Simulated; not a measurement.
```yaml
crystal:
  periodic: [false, false, false]
  atoms:
    - {symbol: Cr, position_ang: [-0.450609, 0.546328, -0.776581]}
    - {symbol: C, position_ang: [0.753928, -0.221208, 0.981942]}
    - {symbol: O, position_ang: [1.954602, -0.834185, 1.037537]}
    - {symbol: C, position_ang: [2.017867, -2.239003, 0.817464]}
    - {symbol: C, position_ang: [0.788610, 1.207806, 0.950634]}
    - {symbol: C, position_ang: [-0.425837, 1.942477, 0.906849]}
    - {symbol: C, position_ang: [-1.685406, 1.277838, 0.903619]}
    - {symbol: C, position_ang: [-1.705234, -0.141786, 0.862404]}
    - {symbol: C, position_ang: [-0.498120, -0.902734, 0.913898]}
    - {symbol: H, position_ang: [3.090107, -2.504907, 0.844023]}
    - {symbol: H, position_ang: [1.600932, -2.507608, -0.176614]}
    - {symbol: H, position_ang: [1.485257, -2.804620, 1.612785]}
    - {symbol: H, position_ang: [1.766091, 1.706256, 0.934420]}
    - {symbol: H, position_ang: [-0.387220, 3.039974, 0.856183]}
    - {symbol: H, position_ang: [-2.619346, 1.850880, 0.838560]}
    - {symbol: H, position_ang: [-2.664700, -0.672466, 0.781563]}
    - {symbol: H, position_ang: [-0.545505, -1.996898, 0.868638]}
    - {symbol: C, position_ang: [0.883594, -0.166370, -1.802431]}
    - {symbol: O, position_ang: [1.744481, -0.643949, -2.434746]}
    - {symbol: C, position_ang: [-0.471201, 2.015492, -1.863354]}
    - {symbol: O, position_ang: [-0.488526, 2.961345, -2.550074]}
    - {symbol: C, position_ang: [-1.674753, -0.213698, -1.899281]}
    - {symbol: O, position_ang: [-2.469013, -0.698954, -2.607458]}
basis:
  gaussian: {orbitals: def2-TZVP}
total_charge: -1
magnetization: {spin_polarized: true, initial_magnetization: 1}
hamiltonian: {xc: pbe0, dispersion: d4}
scf: {omitted_lower_state_checks: [starts]}
output: {orbitals: {seedname: orbitals}}
```

```sh
$ dft run in.yaml --threads 4 --pin off --events-out ev --progress --plain --max-ram 9574MiB
```

Q: Does this run fit into the memory that it is given?

A: No. It has 527 basis functions, and the program plans for 10 GiB where 9 GiB are given.

The PBE0-D4/def2-TZVP single point behind this (23 atoms in its input) lasted 26 s of wall time on 4 threads of Arm Neoverse N1. The host was shared, so the time is rough. The program was a development build.
